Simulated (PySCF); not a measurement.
Some cells of this table were withheld.

```tsv
no.	species (SMILES)	atoms	electrons	dipole moment (D)	HOMO energy (eV)	LUMO energy (eV)	smallest rotational constant (GHz)
1	C=N/C(=C/Cl)OC	13	62	?	-6.57	-1.21	1.059
2	CC[P@](C)(=O)C[SiH3]	20	74	3.81	-7.47	0.57	0.985
3	CCN(CC(C)C)N[SiH3]	27	82	?	-6.59	0.78	0.685
4	CC/C(C)=C(/C)N(C)C	26	72	0.67	-5.83	?	0.922
5	CS/C=C/[C@@H](C)[SiH2][SiH3]	22	88	?	-5.85	-0.16	0.471
6	FC(F)[C@@]12C=CC[C@@H]1C2	17	68	2.40	-7.06	0.09	1.086
7	CCN[SiH2][C@@H](C)N(C)C	27	82	1.20	?	0.96	0.656
8	COCc1ccc(S)s1	17	84	1.07	?	-0.64	0.563
```

Levels: PBE0/pcSseg-1 for dipole moment, HOMO energy and LUMO energy; GFN2-xTB for smallest rotational constant. Geometries: GFN2-xTB. Species are written as SMILES; each is one conformer at its optimised geometry, gas phase, non-relativistic unless stated. Electronic properties by PySCF.

The conformers computed, where there is a choice (atom-mapped SMILES and torsion angles):
- `[CH2:1]=[N:2]/[C:3](=[CH:4]/[Cl:5])[O:6][CH3:7]`: C1–N2–C3–C4 180°, N2–C3–O6–C7 -179°
- `[CH3:1][CH2:2][P@:3]([CH3:4])(=[O:5])[CH2:6][SiH3:7]`: C1–C2–P3–C4 178°, C2–P3–C6–Si7 -174°
- `[CH3:1][CH2:2][N:3]([CH2:4][CH:5]([CH3:6])[CH3:7])[NH:8][SiH3:9]`: C1–C2–N3–C4 171°, C2–N3–C4–C5 -168°, N3–C4–C5–C6 60°, C2–N3–N8–Si9 124°
- `[CH3:1][CH2:2]/[C:3]([CH3:4])=[C:5](/[CH3:6])[N:7]([CH3:8])[CH3:9]`: C1–C2–C3–C4 71°, C3–C5–N7–C8 101°
- `[CH3:1][S:2]/[CH:3]=[CH:4]/[C@@H:5]([CH3:6])[SiH2:7][SiH3:8]`: C1–S2–C3–C4 177°, C3–C4–C5–C6 139°, C4–C5–Si7–Si8 53°
- `[CH3:1][CH2:2][NH:3][SiH2:4][C@@H:5]([CH3:6])[N:7]([CH3:8])[CH3:9]`: C1–C2–N3–Si4 -88°, C2–N3–Si4–C5 173°, N3–Si4–C5–C6 -170°, Si4–C5–N7–C8 -71°
- `[CH3:1][O:2][CH2:3][c:4]1[cH:5][cH:6][c:7]([SH:8])[s:9]1`: C1–O2–C3–C4 68°, O2–C3–C4–C5 50°, H–S8–C7–C6 179°

The conformers of `FC(F)[C@@]12C=CC[C@@H]1C2` aren't listed.

(1) What is the dipole moment in row 1?

(2) Row 3: the dipole moment?

(3) Row 4: the LUMO energy?

(4) What is the dipole moment in row 5?

(5) What is the HOMO energy in row 7?

(6) What is the HOMO energy in row 8?

(7) In the completed table, which rows hold the lowest and the highest LUMO energy, and what is the mean?

(8) In the completed table, which rows hold the lowest and the highest HOMO energy, and what is the mean?

(9) What is the HOMO–LUMO gap, row by row?

Answers

(1) 2.03 D.

(2) 1.35 D.

(3) 0.83 eV.

(4) 1.54 D.

(5) -5.98 eV.

(6) -6.12 eV.

(7) Row 1 the lowest (-1.21 eV), row 7 the highest (0.96 eV); the mean over the 8 rows is 0.15 eV.

(8) Row 2 the lowest (-7.47 eV), row 4 the highest (-5.83 eV); the mean over the 8 rows is -6.43 eV.

(9) row 1: 5.36, row 2: 8.04, row 3: 7.37, row 4: 6.66, row 5: 5.69, row 6: 7.15, row 7: 6.94, row 8: 5.48 eV.

Cost: 8 timed runs behind this (PBE0/pcSseg-1 NMR shielding; inputs of 13 to 27 atoms) took 32 s to 1.9 min of wall time each (median 59 s), on one thread of various AMD EPYC, Arm Neoverse and Intel Xeon processors. The hosts were shared with other jobs.
